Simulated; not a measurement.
Here is a job for the program.
Input:
```yaml
crystal:
  periodic: [false, false, false]
  atoms:
    - {symbol: Ge, position_ang: [0.00156420, 0.00038405, 0.05289050]}
    - {symbol: H, position_ang: [-0.06808960, -1.28693347, -0.83567441]}
    - {symbol: H, position_ang: [0.01803519, 1.27464401, -0.85682148]}
basis:
  gaussian:
    orbitals: aug-cc-pVDZ
hamiltonian:
  xc: revpbe
magnetization: {spin_polarized: true, initial_magnetization: 2}
```

Question: What does this run give for the total energy, <S^2>, number of basis functions?

Answer: This is the triplet of GeH2, an excited state that lies above the singlet ground state. The energy is non-relativistic.
```
Quantity                           Value
-------------------------  -------------
total energy               -2077.9170 Eh
<S^2>                              2.002
number of basis functions             54
```
